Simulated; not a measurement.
`C[SiH](Cl)[SeH]` + H₂S → `S[SiH](Cl)[SeH]` + CH₄ at 600 K and 1 bar (ligand exchange at the Si–C bond).

Calculated with an electronic-structure code (gas phase, PBE0-D4/def2-TZVP geometries, no zero-point term in ΔE). CCSD(T)/CBS is the MP2 limit (def2-TZVPP, def2-QZVPP) plus CCSD(T) − MP2 in def2-TZVPP, frozen cores. This one scheme is used for every species. For Se outer-core shells are correlated without core-valence functions, which leaves a few kJ/mol of doubt a bond. Scalar relativity is left out up to krypton. One conformer a species, not always the lowest.

```tsv
species	CCSD(T)/CBS energy (Eh)	H − E (kJ/mol)	S (J/(mol·K))
`C[SiH](Cl)[SeH]`	-3190.71776	205.0	441.1
H₂S	-398.97279	60.8	230.9
`S[SiH](Cl)[SeH]`	-3549.25030	131.5	439.2
CH₄	-40.46206	140.4	215.7
```

H − E and S are ideal-gas, rigid-rotor, harmonic terms from PBE0-D4/def2-TZVP, for one conformer and one mirror image of each species. 1 Eh = 2625.50 kJ/mol, R = 8.31446 J/(mol·K).

Problem. By hand: ΔE, ΔH, ΔS and ΔG.

Solution. ΔE = (-3549.25030) + (-40.46206) − (-3190.71776) − (-398.97279) = -0.02181 Eh = -57.3 kJ/mol. Δ(H − E) = 131.5 + 140.4 − 205.0 − 60.8 = 6.1, so ΔH = -51.2 kJ/mol. ΔS = 439.2 + 215.7 − 441.1 − 230.9 = -17.1 J/(mol·K). ΔG = -51.2 − 600 × (-17.1)/1000 = -40.9 kJ/mol.

Problem. By hand: the equilibrium constant, and the temperature at which ΔG would vanish if ΔH and ΔS stayed fixed.

Solution. log₁₀ K = −ΔG/(RT ln 10) = 3.6. ΔG = 0 at ΔH/ΔS = 2994 K, far beyond where these terms or the molecules hold.

ΔH outweighs TΔS. A doubt of 5 kJ/mol in ΔE shifts log₁₀ K by 0.4 here. Other conformers and mirror images would add mixing entropy, several J/(mol·K) or more a flexible species. These are equilibria of isolated gas molecules and say nothing of rates. Largest T1 diagnostic: 0.010 (customary marks: 0.02 for closed shells, 0.045 for open ones).

Wall times of runs on species here (3 to 9 atoms): PBE0-D4/def2-TZVPP single point (4 runs), 0.25 to 3.7 s each on 2 to 4 threads; PBE0-D4/def2-TZVP relaxation (4 runs), 0.6 to 23 s each on 2 to 4 threads; MP2/def2-QZVPP single point (2 runs), 14 to 18 s each on 4 threads; PBE0-D4/def2-TZVP vibrational analysis (4 runs), 1.7 s to 2 min each on 2 to 4 threads. They ran on Arm Neoverse V2 or Intel Xeon Platinum 8581C (where recorded). Some hosts were shared, so the times are rough. The program was a development build.
